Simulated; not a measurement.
**Relative stability**

The two ends of one reaction step of C$_{2}$HCl$_{2}$F$_{3}$, closed shell (PBE0-D4/def2-TZVP).

A:

Cl1  (-0.726, -1.934, 2.082)
C2  (0.044, 0.139, -0.995)
Cl3  (1.134, -1.023, -1.567)
F4  (-1.123, 0.193, -1.615)
C5  (0.311, 0.979, -0.002)
F6  (-0.535, 1.880, 0.420)
F7  (1.440, 0.999, 0.652)
H8  (-0.545, -1.232, 1.024)
(Å)

B:

```
8
angstrom
Cl -0.2124 -2.0460 0.4626
C -0.2319 -0.5336 -0.4412
Cl 0.8473 -0.6017 -1.8201
F -1.4844 -0.3014 -0.8667
C 0.1497 0.6153 0.5098
F 0.0809 1.7782 -0.1568
F 1.4001 0.4519 0.9601
H -0.5491 0.6374 1.3524
```

Basis: def2-TZVPP; cores frozen in the correlated methods. B3LYP uses VWN-RPA correlation.

Problem. Which structure is lower at CCSD(T), and by how much? (Judge from chemistry; the value comes from the calculation.)

Solution. By the calculation: B, by 1.176 eV (electronic energy, against the other). By their contacts, A is a complex of C₂ClF₃ (FC(F)=C(F)Cl) + HCl and B is C₂HCl₂F₃ (FC(F)C(F)(Cl)Cl).

All methods give the same order:

```csv
method,E(B) − E(A) (eV)
SPW92,-1.271
PBE-D4,-1.045
BLYP-D4,-0.919
r2SCAN-D4,-1.181
B97M-V,-1.111
PBE0-D4,-1.177
B3LYP-D4,-1.034
r2SCAN0-D4,-1.261
BHLYP-D4,-1.200
CAM-B3LYP-D4,-1.136
wB97X-V,-1.285
wB97M-V,-1.217
B2PLYP,-1.102
PBE-QIDH,-1.302
RPA on PBE,-1.172
HF,-1.146
MP2,-1.266
CCSD,-1.176
CCSD(T),-1.176
```

The T1 diagnostic stays at or below 0.012.

For scale, one of the runs: CCSD(T)/def2-TZVPP, 253 basis functions (an equivalent command: `dft run in.yaml --threads 8`). Time: 44 s of wall clock on 8 CPU threads; the host was shared. Peak host memory: 6.5 GiB.
